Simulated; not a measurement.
**Energy profile**

The step: C₂H₈AlN ([CH3][Al]([CH3])[NH2]) → CH₄AlN ([CH3][Al][NH]) + CH₄; bonds formed: C2–H4; bonds broken: Al1–C2, N3–H4 (atoms numbered as in the saddle structure below).

```xyz
12
angstrom
Al -0.1573 -0.6327 -0.2664
C 0.4249 0.7380 1.3401
N -0.0534 -1.8955 0.8440
H 0.2777 -0.5425 1.4437
C -0.4291 0.3296 -1.9326
H -0.4550 1.3830 1.2568
H 1.2527 1.1663 0.7650
H 0.7366 0.7793 2.3874
H -0.1502 -2.8871 0.9790
H -1.0431 1.2228 -1.7881
H -0.9284 -0.3103 -2.6650
H 0.5243 0.6489 -2.3638
```

Electronic energies by CCSD(T) at an estimated basis limit (MP2 extrapolated from triple and quadruple zeta, plus CCSD(T) − MP2 in triple zeta), on PBE0-D4/def2-TZVP structures; C$_{2}$H$_{8}$AlN, singlet; no counterpoise correction. Basis: def2-TZVPP and def2-QZVPP; cores frozen in the correlated methods. Extrapolation: Hartree–Fock as exp(−7.88 √X), correlation as X^−2.97.

Problem. Give the profile in kJ/mol, counted from the start structure. (To be estimated.)

Solution. The calculation gives:
```tsv
point	kJ/mol
start structure	0.0
saddle	307.4
end structure	245.8
separated: CH$_{4}$AlN (linked as [CH3][Al][NH]; Al1, N3, C5, H9, H10, H11, H12; singlet) + CH$_{4}$ (C2, H4, H6, H7, H8; singlet)	252.8
```

The T1 diagnostic stays at or below 0.020.

For scale, one of the runs: CCSD(T)/def2-TZVPP, 247 basis functions, launched by `dft run in.yaml --threads 4 --pin off --events-out ev --progress --plain --max-ram 9574MiB`. Hardware: 4 CPU threads of an Intel Xeon Platinum 8488C, shared host. Wall time 50 s; peak host memory 5 GiB.
